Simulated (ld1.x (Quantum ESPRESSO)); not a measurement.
## Building the ultrasoft potential for chromium (PBE, scalar-relativistic).

```json
{
 "Element": "Cr (Z = 24)",
 "Generator": "ld1.x (Quantum ESPRESSO) 7.5",
 "Type": "ultrasoft",
 "Functional": "PBE",
 "Relativity": "scalar-relativistic",
 "Frozen core": "[Ne]",
 "Valence charge": "14",
 "Reference configuration": "3s2 3p6 3d5 4s1 4p0",
 "Partial waves": "3s (bound): rcut 1.70, rcutus 1.85 bohr; 4s (bound): rcut 1.70, rcutus 1.85 bohr; 3p (bound): rcut 1.40, rcutus 1.75 bohr; 4p (bound, empty): rcut 1.40, rcutus 1.75 bohr; 3d (bound): rcut 0.75, rcutus 1.05 bohr; 3d channel at 1.55 Ry: rcut 0.75, rcutus 1.05 bohr",
 "Local potential": "all-electron potential smoothed inside 0.90 bohr (lloc = -2)",
 "Core correction": "a·sin(br)/r model core, default radius (core density twice the valence density)",
 "Augmentation charge": "PSQ, inside the norm-conserving radii"
}
```

All-electron outer shells of the reference configuration (PBE, scalar-relativistic, ld1.x):

| shell | level (eV) | outermost node (bohr) | outermost maximum (bohr) |
| --- | --- | --- | --- |
| 2s | -667.15 | 0.09 | 0.24 |
| 2p | -560.70 | – | 0.20 |
| 3s | -73.99 | 0.36 | 0.78 |
| 3p | -45.44 | 0.33 | 0.80 |
| 4s | -4.01 | 1.12 | 2.74 |
| 3d | -2.91 | – | 0.84 |
| 4p | -0.99 | 1.25 | 3.94 |

What the tests gave:

```
Configuration tests                       : test run stopped at test 1 of 7 (negative rho)
Lowest eigenvalue of the overlap operator : -1.12 (p channel); it is negative, so in a basis up to 400 Ry S is not positive definite and the file is unfit for use
Density cutoff estimated by the generator : 713 Ry
```

The ghost test of this file was not conclusive. Its overlap operator is not positive definite in a basis up to 400 Ry (lowest eigenvalue s -0.02, p -1.12), so the file is unfit for use: the generalised eigenproblem breaks down once the basis is large enough, and its test numbers describe a broken file.

Generation and tests took about 1.2 s on one core of a shared server CPU.
